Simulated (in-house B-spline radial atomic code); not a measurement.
At⁵⁺. Computed with a B-spline radial atomic code. Model: all-electron spherical atom, spin shells full or empty, radial basis limit, no spin-orbit coupling, Breit or QED, empty-state partial waves extrapolated as (l+1/2)^-4, RPA, G0W0 and static COHSEX of the highest shell as one setting changes (uncorrelated shells keep exact exchange).

Without the two-electron picture change, core correlation of heavy ions comes too large.

Given: element At; charge 5; filled core Xe; hamiltonian one-electron scalar X2C; mean-field start PBE0; highest l of empty states 9; nuclear rms radius 5.5391 fm; highest mean-field shell 6s.

Shell: 4f 7 7, 5d 5 5, 6s 1 1 (electrons up and down).

| lowest nl shells left uncorrelated | RPA correlation energy (hartree) | G0W0 level (eV) | G0W0 minus most complete (meV) | COHSEX level (eV) | removal by RPA minus most complete (meV) |
| --- | --- | --- | --- | --- | --- |
| 0 | -7.2303 | -74.769 | 0 | -76.878 | 0 |
| 1 | -6.9729 | -74.769 | 0.2 | -76.878 | -0.1 |
| 2 | -6.7547 | -74.77 | -1.2 | -76.881 | 1.5 |
| 3 | ? | ? | ? | ? | ? |
| 4 | ? | ? | ? | ? | ? |
| 5 | -5.2986 | -74.773 | -3.8 | -76.89 | 5.5 |
| 6 | -4.2565 | -74.758 | 11.2 | -76.864 | -4.7 |
| 7 | -4.0693 | -74.79 | -20.3 | -76.935 | 24.8 |
| 8 | -3.5027 | -74.79 | -21.1 | -76.943 | 21.1 |
| 9 | -2.5427 | -74.747 | 21.9 | -76.876 | -33.2 |
| 10 | -1.1839 | -74.562 | 207 | -76.595 | -161.4 |
| 11 | -1.0548 | -74.615 | 154.2 | -76.699 | -113.1 |
| 12 | -0.66585 | -74.538 | 231.6 | -76.589 | -222.1 |
| 13 | -0.05372 | -73.297 | 1472.3 | -74.649 | -1703 |

Question: What follows for lowest nl shells left uncorrelated = 4?

Answer: RPA correlation energy -5.9238 hartree; G0W0 level -74.775 eV; G0W0 minus most complete -5.9 meV; COHSEX level -76.892 eV; removal by RPA minus most complete 6.8 meV.

Question: What follows for lowest nl shells left uncorrelated = 3?

Answer: RPA correlation energy -6.1252 hartree; G0W0 level -74.769 eV; G0W0 minus most complete 0.4 meV; COHSEX level -76.877 eV; removal by RPA minus most complete 0.4 meV.

Timing: 14 timed runs behind this took 1.5 to 8.8 s of wall time each (median 5.1 s), on one thread of Intel Xeon Gold 6455B (Sapphire Rapids). The hosts were shared with other jobs.
